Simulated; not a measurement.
## Redistribution: C2H9ClSi2 + CH7ClSi2 → C2H10Si2 + CH6Cl2Si2

Species: C2H9ClSi2 `[SiH3]CC[SiH2]Cl`, singlet; CH7ClSi2 `[SiH3]C[SiH2]Cl`, singlet; C2H10Si2 `[SiH3]CC[SiH3]`, singlet; CH6Cl2Si2 `[SiH3]C[SiH](Cl)Cl`, singlet. The partners trade Cl for H; both sit on Si, so the bond types are kept.

Shapes, held fixed at every level: PBE0-D4/def2-TZVP. Flexible molecules stand in one conformer, not always the lowest. Programs: an electronic-structure code. Electronic energies: no zero-point or thermal term.

```tsv
level	kind	ΔE (kJ/mol)	less CCSD(T)/CBS estimate
PBE-D4/def2-TZVPP	GGA	-6.5	-1.3
r2SCAN-D4/def2-TZVPP	meta-GGA	-6.5	-1.3
PBE0-D4/def2-TZVPP	global hybrid	-5.3	-0.1
wB97M-V/def2-TZVPP	range-separated hybrid	-5.4	-0.2
wB97X-V/def2-TZVPP	range-separated hybrid	-4.5	+0.7
CCSD/def2-TZVPP	coupled cluster or CI	-4.9	+0.3
CCSD(T)/CBS estimate	coupled cluster or CI	-5.2	0.0
```

The highest level, CCSD(T)/CBS estimate, gives ΔE = -5.2 kJ/mol; the levels span -6.5 to -4.5. The column of differences is taken from that level and isn't an error. No measured value is set beside it here. The CBS estimate extrapolates MP2 from def2-TZVPP and def2-QZVPP and adds CCSD(T) − MP2 in the triple-zeta set, cores frozen.

Cost: 20 of the runs behind this (inputs of 11 to 14 atoms) needed 2.5 s to 4.6 min of wall time each (median 6 s), on 2 to 4 threads of various AMD EPYC and Arm Neoverse processors (where recorded), plus one NVIDIA H100 GPU for 6 of the runs. Some hosts and some GPUs were shared with other jobs. The program was a development build.
